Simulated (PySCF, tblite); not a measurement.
Parent: `[CH2:1]=[CH:2]/[CH:3]=[N:4]/[NH2:5]` with C1–C2–C3–N4 179°, C3–N4–N5–H 17° and 158°, C3H6N2.

Computed geometry: GFN2-xTB, gas phase. One conformer each, not checked by frequencies here.

```tsv
coordinate of the parent	value
C1=C2	1.330 Å
C2–C3	1.438 Å
C3=N4	1.275 Å
N4–N5	1.336 Å
C1–C2–C3	123.6°
C2–C3–N4	120.2°
C3–N4–N5	120.6°
```

Question: How does the shared frame change in `[CH2:1]=[CH:2]/[C:3](=[N:4]\[NH2:5])[C:6]([CH3:7])([CH3:8])[CH2:9][CH3:10]` with C1–C2–C3–N4 45°, C3–N4–N5–H 21° and 154°, C2–C3–C6–C7 -93°, C3–C6–C9–C10 -65°, C8H16N2? Atoms pair as C1 = C1, C2 = C2, C3 = C3, N4 = N4, N5 = N5 (parent first).

Answer: 
| parent | relative | value in the relative | change |
| --- | --- | --- | --- |
| C1=C2 | C1=C2 | 1.328 Å | -0.002 |
| C2–C3 | C2–C3 | 1.467 Å | +0.029 |
| C3=N4 | C3=N4 | 1.276 Å | +0.001 |
| N4–N5 | N4–N5 | 1.349 Å | +0.013 |
| C1–C2–C3 | C1–C2–C3 | 124.8° | +1.2 |
| C2–C3–N4 | C2–C3–N4 | 125.2° | +5.0 |
| C3–N4–N5 | C3–N4–N5 | 123.3° | +2.7 |

Of the parent's bonds, C2–C3 changes most (+0.029 Å). Bonds of the relative outside the shared frame: C3–C6 1.521, C6–C7 1.537, C6–C8 1.532, C6–C9 1.539, C9–C10 1.524 Å.

Cost: wall time 48 s, on one thread of AMD EPYC 9R45 (where recorded). Some hosts were shared with other jobs.
